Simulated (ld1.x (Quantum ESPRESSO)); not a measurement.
**palladium (Pd) RRKJ: all-electron and pseudo phase curves**

palladium, norm-conserving RRKJ (Kleinman–Bylander form), made with ld1.x (Quantum ESPRESSO) 7.5 (Wu–Cohen, scalar-relativistic). Core [Ar] 3d10 4s2, reference 4p6 4d10 5s0. Waves: 4p (bound): rc 0.90 bohr; 4d (bound): rc 1.45 bohr; 5s (bound, empty): rc 2.75 bohr. Local part: the s channel. Core correction: none. rho0 = 0.001.

The phase is arctan(r·u′/u) with u = r·R(r), unwrapped; energies in Ry, scanned from -6 to 5 Ry. A pole is an energy at which the radial function vanishes at the test radius. The pseudo phase is shifted by a multiple of π to meet the all-electron one at the reference energy, and phase errors are pseudo minus all-electron; the curves can meet again beyond the range given. Levels narrower than the energy grid can be missing from the lists of poles.

Problem. For each channel, where are the poles, and over which energies does the pseudopotential scatter like the atom?

Solution.

```json
{"channel": "s", "radius (bohr)": "3.01", "reference energy (Ry)": "-0.24", "poles, all-electron": "1.09", "poles, pseudo": "1.02", "unbroken range about the reference energy with phases within 0.05 rad": "below 2.0", "phase error 1 Ry above the reference energy (rad)": "-0.009"}
{"channel": "p", "radius (bohr)": "3.01", "reference energy (Ry)": "-3.76", "poles, all-electron": "-3.75, 2.06", "poles, pseudo": "-3.75, 3.04", "unbroken range about the reference energy with phases within 0.05 rad": "below -0.5", "phase error 1 Ry above the reference energy (rad)": "+0.001"}
{"channel": "d", "radius (bohr)": "3.01", "reference energy (Ry)": "-0.30", "poles, all-electron": "-0.15, 3.95", "poles, pseudo": "-0.14, 4.85", "unbroken range about the reference energy with phases within 0.05 rad": "below 0.9", "phase error 1 Ry above the reference energy (rad)": "+0.029"}
```

Phases in the d channel:

```
E (Ry)  all-electron  pseudo
 -6.00         1.438   1.438
 -5.74         1.435   1.435
 -5.48         1.432   1.432
 -5.22         1.428   1.428
 -4.96         1.425   1.425
 -4.70         1.421   1.421
 -4.44         1.417   1.417
 -4.18         1.412   1.412
 -3.92         1.407   1.407
 -3.66         1.402   1.402
 -3.40         1.396   1.396
 -3.14         1.389   1.389
 -2.88         1.381   1.381
 -2.62         1.372   1.373
 -2.36         1.362   1.362
 -2.10         1.350   1.350
 -1.84         1.335   1.336
 -1.58         1.316   1.317
 -1.32         1.290   1.291
 -1.06         1.251   1.253
 -0.80         1.178   1.181
 -0.54         0.938   0.945
 -0.28        -1.209  -1.208
 -0.02        -1.688  -1.683
  0.24        -1.807  -1.797
  0.50        -1.894  -1.876
  0.76        -1.993  -1.960
  1.02        -2.141  -2.072
  1.28        -2.408  -2.252
  1.54        -2.943  -2.577
  1.80        -3.670  -3.150
  2.06        -4.125  -3.761
  2.32        -4.348  -4.128
  2.58        -4.471  -4.323
  2.84        -4.549  -4.437
  3.10        -4.604  -4.511
  3.36        -4.644  -4.564
  3.62        -4.678  -4.603
  3.88        -4.705  -4.634
  4.14        -4.731  -4.659
  4.40        -4.755  -4.681
  4.66        -4.778  -4.700
  4.92        -4.803  -4.717
```

Run time: the calculation behind this took 1.6 s of wall time on one thread (processor not recorded).
